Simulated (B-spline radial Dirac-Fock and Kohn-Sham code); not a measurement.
Internal conversion coefficients of Db at 522 keV

Z = 105 (dubnium), transition energy 522 keV. These are calculated numbers from a radial finite-basis atomic code; the model is a Dirac-Hartree-Slater potential of the neutral atom with a Latter tail (no hole, which puts coefficients of high multipoles low close above an edge), finite nucleus with surface currents. Subshells that would emit electrons below 1 keV are left out.

The run's input, task.json:

```json
{"items": [{
  "Z": 105,
  "q": 0,
  "cfg": [[1, 0, 2], [2, 0, 2], [2, 1, 6], [3, 0, 2], [3, 1, 6], [3, 2, 10], [4, 0, 2], [4, 1, 6], [4, 2, 10], [4, 3, 14], [5, 0, 2], [5, 1, 6], [5, 2, 10], [5, 3, 14], [6, 0, 2], [6, 1, 6], [6, 2, 3], [7, 0, 2]],
  "A": 268,
  "rrms": 5.9599,
  "do": "conversion",
  "gamma": [522.0],
  "edges": {"K": 161652.29, "L1": 31950.9, "L2": 31069.12, "L3": 23430.0, "M1": 8426.11, "M2": 7997.15, "M3": 6172.81, "M4": 5489.17, "M5": 5152.1, "N1": 2324.0, "N2": 2117.3, "N3": 1608.73, "N4": 1281.19, "N5": 1193.33, "N6": 760.63, "N7": 735.31, "O1": 562.31, "O2": 472.99, "O3": 334.62, "O4": 202.99, "O5": 182.65, "P1": 89.04, "P2": 60.07}
}]}
```

Launch: `python xray2_run.py task.json out`

```csv
subshell,electron energy (keV),E1,E2,E3,M3,M5
K,360.35,0.0146,0.0440,0.105,1.76,4.83
L1,490.05,0.00225,0.0120,0.0512,0.704,4.25
L2,490.93,0.000681,0.0215,0.147,0.190,1.71
L3,498.57,0.000246,0.00374,0.0168,0.128,3.52
M1,513.57,0.000534,0.00314,0.0147,0.194,1.33
M2,514.00,0.000180,0.00603,0.0428,0.0568,0.551
M3,515.83,7.03e-05,0.00114,0.00523,0.0415,1.25
M4,516.51,1.77e-06,2.02e-05,0.000120,0.000897,0.0419
M5,516.85,1.90e-06,7.10e-06,7.92e-05,0.000121,0.0324
total,,0.0189,0.0955,0.408,3.20,18.8
```

Task: For a pure E3 transition, what fraction of decays emits a photon?

Result: 1/(1 + α) = 0.710 with the total α = 0.408; the total includes the outer subshells that are not listed.
